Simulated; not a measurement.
Reactions of CH8SSi2 (`[SiH3][SiH2]CS`).

Isolated molecules relaxed with PBE0-D4/def2-TZVP; ΔE leaves out vibrations. CBS: MP2 limit from def2 TZ/QZ plus the TZ coupled-cluster correction, frozen cores. This one scheme is used for every species. Functionals use def2-TZVPP. Elements past krypton have def2 core potentials. For Br, Ga, Te outer-core shells are correlated without core-valence functions, which leaves a few kJ/mol of doubt a bond. Scalar relativity is left out up to krypton. Each species was taken in one conformer, which may not be the lowest. Close contacts that the SMILES don't draw, and that count in the energies: H···Al 1.98 Å in `[CH3][AlH][SiH2]S[SiH3]`.

```csv
reaction,CCSD(T)/CBS(def2) (kJ/mol)
`[SiH3][SiH2]CS` + `SS` → `SC[SiH2]SS` + SiH₄,-59
`[SiH3][SiH2]CS` + H₂Te → `[SiH3][SiH2]C[TeH]` + H₂S,?
`[SiH3][SiH2]CS` + H₂O → `O[SiH2][SiH3]` + CH₃SH,?
`[SiH3][SiH2]CS` + `[CH3][AlH][SiH2]S` → `[CH3][AlH][SiH2]S[SiH3]` + `[SiH3]CS`,?
`[SiH3][SiH2]CS` + H₂ → `[SiH3]CS` + SiH₄,-19
`[SiH3][SiH2]CS` + `[OH][Ga]([F])[F]` → `[F][Ga]([F])[O][SiH3]` + `[SiH3]CS`,-95
`[SiH3][SiH2]CS` + `CNCS` → `CNCS[SiH3]` + `[SiH3]CS`,-66
`[SiH3][SiH2]CS` + `C[Si](O)(O)Br` → `C[Si](O)(Br)O[SiH3]` + `[SiH3]CS`,-105
`[SiH3][SiH2]CS` + `[OH][AlH2]` → `[AlH2][O]C[SiH2][SiH3]` + H₂S,60
`[SiH3][SiH2]CS` + `CB(C)O` → `CB(C)O[SiH3]` + `[SiH3]CS`,-81
```

Q: Fill in the missing values. (Estimate.)

A: The calculation gave: `[SiH3][SiH2]CS` + H₂Te → `[SiH3][SiH2]C[TeH]` + H₂S: -33.3 kJ/mol; `[SiH3][SiH2]CS` + H₂O → `O[SiH2][SiH3]` + CH₃SH: -78.7 kJ/mol; `[SiH3][SiH2]CS` + `[CH3][AlH][SiH2]S` → `[CH3][AlH][SiH2]S[SiH3]` + `[SiH3]CS`: -80.4 kJ/mol.

Largest T1 diagnostic: 0.015, for `[OH][Ga]([F])[F]`.

Wall times of runs on species here (2 to 14 atoms): PBE0-D4/def2-TZVPP single point (24 runs), 0.05 to 14 s each on 2 to 4 threads, plus one NVIDIA H100 GPU for one of the runs; CCSD(T)/def2-TZVPP single point (24 runs), 0.1 s to 17 min each on 2 to 4 threads, plus one NVIDIA H100 GPU for 3 of the runs. They ran on various AMD EPYC, Arm Neoverse and Intel Xeon processors (where recorded). Some hosts and some GPUs were shared, so the times are rough. The program was a development build.
